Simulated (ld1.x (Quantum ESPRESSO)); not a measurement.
**Which change was made? (Np, TM)**

```
Element                 : Np
Generator               : ld1.x (Quantum ESPRESSO) 7.5
Type                    : norm-conserving Troullier–Martins (Kleinman–Bylander form)
Functional              : Wu–Cohen
Relativity              : scalar-relativistic
Frozen core             : [Xe] 4f14 5d10
Valence charge          : 15
Reference configuration : 5f4 6s2 6p6 6d1 7s1.5 7p0.5
Partial waves           : 6p (bound): rc 2.10 bohr; 6d (bound): rc 3.35 bohr; 5f (bound): rc 1.60 bohr; 6s (bound): rc 2.00 bohr
Local potential         : the s channel
Core correction         : none
```

Occupied shells without a wave of their own: 7p, 7s. They enter only through the test configuration that unscreens the potential.

Cutoffs, loose and tight: the cutoffs (Ry, on a coarse ladder) from which the occupation-weighted sum of valence levels, in a spherical-Bessel basis at the reference potential, stays within 10 and 1 mRy of its value at 400 Ry. They do not see the model core or the augmentation charge, which bear on the density cutoff. Test errors are all-electron minus pseudo excitation energies from the reference, over the configurations 5f4 6s2 6p6 6d1 7s2 7p0; 5f4 6s2 6p6 6d1 7s1 7p0; 5f4 6s2 6p6 6d1 7s0 7p0; 5f4 6s2 6p6 6d1 7s1.5 7p0; 5f4 6s2 6p6 6d0 7s2 7p1; 5f4 6s2 6p6 6d2 7s1 7p0; 5f3 6s2 6p6 6d2 7s1 7p0; variants that change the core or the reference have their own tests.

The base gives: outcome: generated, misses its reference levels by 0.57 eV; cutoff, loose: 100 Ry; cutoff, tight: 120 Ry; bound ghosts: none; largest test error (meV): -1402.

(1) After one change the result is: outcome: generated; cutoff, loose: 100 Ry; cutoff, tight: 160 Ry; bound ghosts: none; largest test error (meV): -277. Which change was it?
A. wave 6s (bound): rc 2.00 bohr becomes 6s (bound): rc 2.36 bohr
B. wave 6s (bound): rc 2.00 bohr becomes 6s (bound): rc 2.60 bohr
C. wave 6s (bound): rc 2.00 bohr becomes 6s (bound): rc 1.30 bohr

## Answers

(1) C. The others give: wave 6s (bound): rc 2.00 bohr becomes 6s (bound): rc 2.36 bohr → outcome: failed: run_pseudo: Errors in PS-KS equation | wave 6s (bound): rc 2.00 bohr becomes 6s (bound): rc 2.60 bohr → outcome: failed: the pseudo-atom did not reach self-consistency.

Timing: 4 timed runs behind this (2 unconverged or failed) lasted 0.72 to 3.1 s of wall time each, on one thread (processor not recorded).
